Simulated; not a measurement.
`C[SiH2]BBr` + `CNP` → `C[SiH2]P` + `CNBBr`  (redistribution)

Program: an electronic-structure code. Geometries: PBE0-D4/def2-TZVP. ΔE: electronic, gas phase. CCSD(T)/CBS is the MP2 limit (def2-TZVPP, def2-QZVPP) plus CCSD(T) − MP2 in def2-TZVPP, frozen cores. Functionals use def2-TZVPP. B3LYP here is the variant with VWN-RPA as its local correlation; programs differ in this. For Br outer-core shells are correlated without core-valence functions, which leaves a few kJ/mol of doubt a bond. Scalar relativity is left out up to krypton. One conformer a species, not always the lowest.

```json
{"level": "PBE-D4", "ΔE (kcal/mol)": "-51.1", "difference from CCSD(T)/CBS": "-0.6"}
{"level": "r2SCAN-D4", "ΔE (kcal/mol)": "-52.2", "difference from CCSD(T)/CBS": "-1.7"}
{"level": "B3LYP-D4", "ΔE (kcal/mol)": "-50.6", "difference from CCSD(T)/CBS": "-0.1"}
{"level": "ωB97M-V", "ΔE (kcal/mol)": "-50.9", "difference from CCSD(T)/CBS": "-0.4"}
{"level": "B2PLYP", "ΔE (kcal/mol)": "-51.2", "difference from CCSD(T)/CBS": "-0.7"}
{"level": "PBE", "ΔE (kcal/mol)": "-51.3", "difference from CCSD(T)/CBS": "-0.8"}
{"level": "r2SCAN", "ΔE (kcal/mol)": "-52.2", "difference from CCSD(T)/CBS": "-1.7"}
{"level": "PBE0", "ΔE (kcal/mol)": "-51.5", "difference from CCSD(T)/CBS": "-1.0"}
{"level": "B3LYP", "ΔE (kcal/mol)": "-50.8", "difference from CCSD(T)/CBS": "-0.3"}
{"level": "SCS-MP2/def2-TZVPP", "ΔE (kcal/mol)": "-50.7", "difference from CCSD(T)/CBS": "-0.2"}
{"level": "CCSD(T)/def2-TZVPP", "ΔE (kcal/mol)": "-50.8", "difference from CCSD(T)/CBS": "-0.3"}
{"level": "MP2/def2-QZVPP", "ΔE (kcal/mol)": "-52.1", "difference from CCSD(T)/CBS": "-1.6"}
{"level": "SCS-MP2/def2-QZVPP", "ΔE (kcal/mol)": "-50.6", "difference from CCSD(T)/CBS": "-0.1"}
{"level": "HF/CBS(def2)", "ΔE (kcal/mol)": "-48.7", "difference from CCSD(T)/CBS": "1.8"}
{"level": "MP2/CBS(def2)", "ΔE (kcal/mol)": "-52.0", "difference from CCSD(T)/CBS": "-1.5"}
{"level": "CCSD/CBS(def2)", "ΔE (kcal/mol)": "-50.1", "difference from CCSD(T)/CBS": "0.4"}
{"level": "CCSD(T)/CBS", "ΔE (kcal/mol)": "-50.5", "difference from CCSD(T)/CBS": "0"}
```

Largest T1 diagnostic among the species: 0.012.

In def2-TZVPP, CCSD(T) changes the Hartree–Fock value by −1.9 kcal/mol (the triples alone add −0.4 kcal/mol) and MP2 changes it by −3.4 kcal/mol.

CCSD(T)/CBS has its own doubt, a few kJ/mol and more with outer-core shells, so smaller differences from it don't rank the levels.

Wall times of runs on species here (9 to 10 atoms): PBE-D4/def2-TZVPP single point (4 runs), 1.4 to 3.1 s each; B3LYP-D4/def2-TZVPP single point (4 runs), 2.3 to 5.5 s each; B97M-V/def2-TZVPP single point (3 runs), 4.1 to 13 s each; wB97M-V/def2-TZVPP single point (4 runs), 5.5 to 14 s each; PBE0-D4/def2-TZVP relaxation (4 runs), 13 to 27 s each; PBE0-D4/def2-TZVP vibrational analysis (3 runs), 58 s to 1.9 min each. They ran on 2 to 4 threads of various Arm Neoverse and Intel Xeon processors (where recorded). Some hosts were shared, so the times are rough. The program was a development build.
